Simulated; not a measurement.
Reaction (formal exchange of groups at the Si–N bond): `N[SiH](N)O` + `CS[SiH](N)F` → `N[Si@H](F)S[Si@@H](N)O` + CH₃NH₂

Program: an electronic-structure code. Geometries: PBE0-D4/def2-TZVP. ΔE: electronic, gas phase. CBS: MP2 limit from def2 TZ/QZ plus the TZ coupled-cluster correction, frozen cores. Each species was taken in one conformer, which may not be the lowest.

```
                 species  CCSD(T)/CBS(def2) energy (Eh)
            `N[SiH](N)O`                     -477.39589
           `CS[SiH](N)F`                     -883.14826
`N[Si@H](F)S[Si@@H](N)O`                    -1264.78401
                  CH₃NH₂                      -95.75281
```

**Question.** Work out ΔE.

**Answer.** ΔE = (-1264.78401) + (-95.75281) − (-477.39589) − (-883.14826) = 0.00733 Eh = +0.20 eV.

Largest T1 diagnostic among the species: 0.012.

In def2-TZVPP, CCSD(T) changes the Hartree–Fock value by −0.17 eV (the triples alone add −0.04 eV) and MP2 changes it by −0.16 eV. The D4 term adds −0.09 eV with B3LYP and −0.05 eV with PBE0; it sums over pairs of atoms, weighted by their polarisabilities, and B3LYP, whose exchange is more repulsive, gets the larger term.

B3LYP here is the variant with VWN-RPA as its local correlation; programs differ in this.

Wall-clock times of runs on species here: PBE0-D4/def2-TZVP vibrational analysis (2 runs), 25 s to 2.7 min each. They ran on 2 threads (processor not recorded). Development build of the program.
